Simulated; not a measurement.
Reactions of C$_{2}$H$_{6}$ClFGe, SMILES `FC[CH](Cl)[GeH3]`.

Program: an electronic-structure code. Geometries: PBE0-D4/def2-TZVP. ΔE: electronic, gas phase. CBS: MP2 limit from def2 TZ/QZ plus the TZ coupled-cluster correction, frozen cores. This one scheme is used for every species. DFT in def2-TZVPP. For Br, Ge outer-core shells are correlated without core-valence functions, which leaves a few kJ/mol of doubt a bond. Scalar relativity is left out up to krypton. Each species was taken in one conformer, which may not be the lowest.

```tsv
reaction	CCSD/CBS(def2) (eV)	PBE-D4 (eV)
`FC[CH](Cl)[GeH3]` + `CC[SiH3]` → `FCCC[SiH3]` + `Cl[CH2][GeH3]`	-0.03	0.00
`FC[CH](Cl)[GeH3]` + `CCBr` → `[GeH3][CH2]CBr` + `FCCCl`	-0.05	-0.03
`FC[CH](Cl)[GeH3]` → `Cl[CH2][GeH3]` + `[CH]F`	3.85	4.03
`FC[CH](Cl)[GeH3]` + `CSBO` → `CSB(O)CF` + `Cl[CH2][GeH3]`	-0.18	-0.20
`FC[CH](Cl)[GeH3]` + H₂ → `FCCCl` + GeH₄	-0.47	-0.41
`FC[CH](Cl)[GeH3]` + `NB(O)Cl` → `NB(Cl)[O][GeH3]` + `FCCCl`	-0.40	-0.31
`FC[CH](Cl)[GeH3]` + `CO[SiH2]S` → `CO[SiH2][S][GeH3]` + `FCCCl`	-0.77	-0.78
```

(1) Give the CCSD(T)/CBS values in the same order. (An estimate is asked.)

Largest T1 diagnostic: 0.018, for `[CH]F`.

Results:

(1) Computed: -0.01, -0.04, 3.89, -0.17, -0.40, -0.38, -0.76 eV.

Wall times of runs on species here: PBE0-D4/def2-TZVP vibrational analysis (10 runs), 0.15 s to 2.1 min each. They ran on 2 to 4 threads of various AMD EPYC and Arm Neoverse processors (where recorded), plus one NVIDIA H100 GPU for one of the runs. Some shared hosts and GPUs; development build.
